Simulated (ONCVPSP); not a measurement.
**Before and after: ONCV potential for uranium**

ONCVPSP 4.0.1 input, shortened (lines: element, Z, core and valence counts, functional; n l f; lmax; l rc ep ncon nbas qcut; lloc lpopt rc5 dvloc0; l nproj debl; icmod fcfact rcfact), Wu-Cohen, scalar-relativistic:

```
  U 92.00   13    5  -118130      upf
    1    0    2.00
    2    0    2.00
    2    1    6.00
    3    0    2.00
    3    1    6.00
    3    2   10.00
    4    0    2.00
    4    1    6.00
    4    2   10.00
    4    3   14.00
    5    0    2.00
    5    1    6.00
    5    2   10.00
    5    3    3.00
    6    0    2.00
    6    1    6.00
    6    2    1.00
    7    0    2.00
    3
    0    2.75    0.00    4    8    5.50
    1    2.30    0.00    4    8    6.40
    2    2.90    0.00    4    8    3.40
    3    1.25    0.00    5    9    8.00
    4    5    0.95    6.00
    0    2    2.20
    1    3    2.10
    2    2    2.90
    3    3    3.00
    0    0.00    0.00
```

Change: d: qcut 2.

Cutoffs: the cutoffs (Ha) at which the residual kinetic energy of the hardest occupied pseudo-wave falls to 1 and 0.1 mHa per electron; they do not see the model core or the augmentation charge, which bear on the density cutoff. Errors are all-electron minus pseudo energies relative to the spin-unpolarised reference configuration.

What does the change do?

The potential gets neither clearly harder nor softer (193 Ha and 219 Ha → 193 Ha and 219 Ha); both files keep a bound ghost (f, p, s); the lowest positive-energy flag moves from d at 51.1 eV to d at 181.3 eV; of the 3 tests that both files solve, the error grows in 0 and shrinks in 1 by more than 15 % and 0.3 meV (median size 12.1 → 10.8 meV); the range in which the d phases agree widens (upper end 1.4 → at the end of the scan).

```csv
quantity,base,changed
"cutoff, loose",193 Ha,193 Ha
"cutoff, tight",219 Ha,219 Ha
loose cutoff by channel,"s 8.2 Ha, p 13 Ha, d 4.6 Ha, f 193 Ha","s 8.2 Ha, p 13 Ha, d 18 Ha, f 193 Ha"
bound ghosts,"s, p, f","s, p, f"
GHOST(+) flags under 300 eV,d at 51.1 eV,d at 181.3 eV
tests with a reliable result,3 of 4,3 of 4
"error for 5f3 6s2 6p6 6d1 7s1, meV [ΔE 6.74 eV]",-4.3,-4.0
"error for 5f3 6s2 6p6 6d1 7s0, meV [ΔE 18.73 eV]",-12,-11
"error for 5f2 6s2 6p6 6d1 7s2, meV [ΔE 8.50 eV]",+57,+41
s: phases at 2.79 bohr within 0.05 rad from the reference energy up to (Ha; the scan ends near 5),2.6,2.6
p: phases at 2.33 bohr within 0.05 rad from the reference energy up to (Ha; the scan ends near 5),to the end of the scan,to the end of the scan
d: phases at 2.94 bohr within 0.05 rad from the reference energy up to (Ha; the scan ends near 5),1.4,to the end of the scan
f: phases at 1.27 bohr within 0.05 rad from the reference energy up to (Ha; the scan ends near 5),to the end of the scan,to the end of the scan
```

 A true bound ghost makes a file unfit for plane-wave use even where its test errors are small: the radial tests pick states by their node count and pass the ghost by.

The phases are scanned on a grid, which can step over a narrow ghost, so a range of agreement may be shorter than given.

Run times: of two timed runs behind this, the shorter took 6.9 s of wall time and the longer 7 s, on one thread (processor not recorded).
